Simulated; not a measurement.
Isolated molecules relaxed with PBE0-D4/def2-TZVP; ΔE leaves out vibrations. CCSD(T)/CBS is the MP2 limit (def2-TZVPP, def2-QZVPP) plus CCSD(T) − MP2 in def2-TZVPP, frozen cores. Functionals use def2-TZVPP. For Ga, Ge outer-core shells are correlated without core-valence functions, which leaves a few kJ/mol of doubt a bond. Scalar relativity is left out up to krypton. Each species was taken in one conformer, which may not be the lowest.

`O=[CH][Ga]([F])[GeH3]` → `O=[CH][GaH][F]` + `[GeH2]`  (germylene loss)

`O=[CH][Ga]([F])[GeH3]`:

Z-matrix (Å, degrees):
```
Ge
Ga 1 2.440
H 1 1.536 2 110.3
H 1 1.535 2 110.7 3 121.2
H 1 1.537 2 109.1 3 -119.0
C 2 2.041 1 131.3 3 40.9
F 2 1.767 1 117.5 3 -140.1
O 6 1.202 2 120.2 1 1.4
H 6 1.116 2 120.0 1 -178.8
```

`O=[CH][GaH][F]`:

```xyz
6

O    -1.792   -0.449   -0.857
C    -0.697    0.046   -0.857
Ga    0.500   -0.102    0.776
F     2.051    0.701    0.546
H    -0.334    0.592   -1.760
H     0.271   -0.788    2.153
```

`[GeH2]`:

Cartesian coordinates in Å:
```
Ge 0.603 -0.122 -0.425
H -0.733 -0.935 -0.114
H 0.131 1.057 0.538
```

Task: Is it downhill or uphill in electronic energy at CCSD(T)/CBS, and by how much? (Best estimate.)

Result: the program gave: Uphill: ΔE = +215.3 kJ/mol.

Task: What do these levels give: LDA (SPW92), r2SCAN-D4, r2SCANh-D4, BHLYP-D4, BHLYP, LC-ωPBE, HF/def2-SVP, CCSD(T)/def2-SVP, SCS-MP2/def2-TZVPP, CCSD/def2-TZVPP, HF/def2-QZVPP, HF/CBS(def2)? (Estimate.)

Result: The calculation gave: LDA (SPW92) 251.6, r2SCAN-D4 229.7, r2SCANh-D4 230.1, BHLYP-D4 210.2, BHLYP 199.4, LC-ωPBE 225.6, HF/def2-SVP 183.9, CCSD(T)/def2-SVP 207.1, SCS-MP2/def2-TZVPP 214.8, CCSD/def2-TZVPP 212.3, HF/def2-QZVPP 178.6, HF/CBS(def2) 178.3 kJ/mol.

Largest T1 diagnostic among the species: 0.016.

From PBE to PBE0 (25 % exact exchange), in def2-TZVPP and without D4, ΔE moves by +6.8 kJ/mol. In def2-TZVPP, CCSD(T) changes the Hartree–Fock value by +37.3 kJ/mol (the triples alone add +5.4 kJ/mol) and MP2 changes it by +50.5 kJ/mol.

Wall-clock times of runs on species here (3 to 9 atoms): PBE0-D4/def2-TZVPP single point (3 runs), 0.55 to 3 s each on 2 to 4 threads; LC-wPBE/def2-TZVPP single point (2 runs), 1.4 to 2.7 s each on 2 to 4 threads; r2SCANh-D4/def2-TZVPP single point (3 runs), 1.1 to 5.5 s each on 2 to 4 threads; CCSD(T)/def2-QZVPP single point, 6.5 s on 2 threads; PBE0-D4/def2-TZVP relaxation (3 runs), 2.7 to 32 s each on 2 to 4 threads; CCSD(T)/def2-TZVPP single point (3 runs), 1.2 to 92 s each on 2 to 4 threads. They ran on AMD EPYC 9R45 or Arm Neoverse V1 (where recorded). Some hosts were shared, so the times are rough. The program was a development build.
